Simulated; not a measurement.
The curium ion Cm1.75+, configuration [Rn] 5f6.75 6d1.5 (fractional occupations, a model configuration).

Method: scalar-relativistic Kohn-Sham, BLYP, spin-unpolarised, spherical densities, point nucleus; computed with a radial shooting solver on a logarithmic mesh with Libxc functionals.

Energy parts (Ry):
part                        energy
total                  -62452.6676
kinetic                 75036.0964
electron-nucleus      -159439.8399
Hartree                 22972.9663
exchange-correlation    -1021.8905

Orbitals (lengths in bohr, moments of r in powers of bohr):
| orbital | occ. | eigenvalue (Ry) | <1/r> | <r^2> |
|---|---|---|---|---|
| 1s | 2 | -9481.999 | 133.4 | 0.0002308 |
| 2s | 2 | -1803.297 | 31.43 | 0.003430 |
| 2p | 6 | -1472.890 | 25.51 | 0.003148 |
| 3s | 2 | -462.4063 | 11.53 | 0.02199 |
| 3p | 6 | -371.7115 | 9.879 | 0.02404 |
| 3d | 10 | -298.6384 | 9.118 | 0.02010 |
| 4s | 2 | -121.6356 | 5.041 | 0.1006 |
| 4p | 6 | -92.09344 | 4.376 | 0.1190 |
| 4d | 10 | -64.30822 | 3.952 | 0.1291 |
| 4f | 14 | -35.50551 | 3.613 | 0.1250 |
| 5s | 2 | -28.45510 | 2.308 | 0.4192 |
| 5p | 6 | -19.12274 | 1.975 | 0.5373 |
| 5d | 10 | -9.82250 | 1.653 | 0.7332 |
| 6s | 2 | -5.02367 | 0.9889 | 2.004 |
| 6p | 6 | -2.79262 | 0.7746 | 3.134 |
| 5f | 6.75 | -1.40633 | 1.102 | 1.790 |
| 6d | 1.5 | -0.94377 | 0.4765 | 8.169 |

The highest occupied level is 6d at -12.841 eV. The density falls to 0.001 e/bohr^3 at r = 4.09 bohr.

Run time: the calculation behind this took 0.32 s on one thread (processor not recorded).
